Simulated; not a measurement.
Polarisability of the bromine ion Br7+, [Ar] 3d10, at imaginary frequency. All-electron calculation, scalar-relativistic Kohn-Sham, PBE, spin-polarised, spherical densities, finite nucleus; Fermi nuclear charge, rms radius 4.1629 fm. Program: a radial shooting solver on a logarithmic mesh with Libxc functionals. Response by self-consistent Sternheimer equations with the Hartree and adiabatic LDA kernel, the relativistic mass of each level held fixed and spin-orbit coupling left out.

| w (hartree) | alpha1(iw) (bohr^3) | alpha2(iw) (bohr^5) |
|---|---|---|
| 0.00266 | 0.2840 | 0.2268 |
| 0.0143 | 0.2840 | 0.2268 |
| 0.0360 | 0.2840 | 0.2268 |
| 0.0697 | 0.2839 | 0.2267 |
| 0.118 | 0.2838 | 0.2266 |
| 0.186 | 0.2836 | 0.2263 |
| 0.280 | 0.2831 | 0.2256 |
| 0.413 | 0.2820 | 0.2242 |
| 0.605 | 0.2798 | 0.2213 |
| 0.892 | 0.2751 | 0.2155 |
| 1.35 | 0.2651 | 0.2038 |
| 2.12 | 0.2435 | 0.1819 |
| 3.59 | 0.1997 | 0.1450 |
| 6.94 | 0.1252 | 0.09131 |
| 17.5 | 0.04124 | 0.03057 |

Static values: alpha1 = 0.2840 bohr^3 (0.04208 angstrom^3; uncoupled 0.3313), alpha2 = 0.2268 bohr^5, alpha3 = 0.2682 bohr^7. C6 = 0.3700, C8 = 1.387, triple-dipole C9 = 0.07406 atomic units. One-pole (London) frequency 4 C6 / (3 alpha1^2) = 6.118 hartree, against 6.465 for minus the highest occupied eigenvalue.

Time and hardware: the calculation behind this needed 1.2 s of wall time on one thread (processor not recorded).
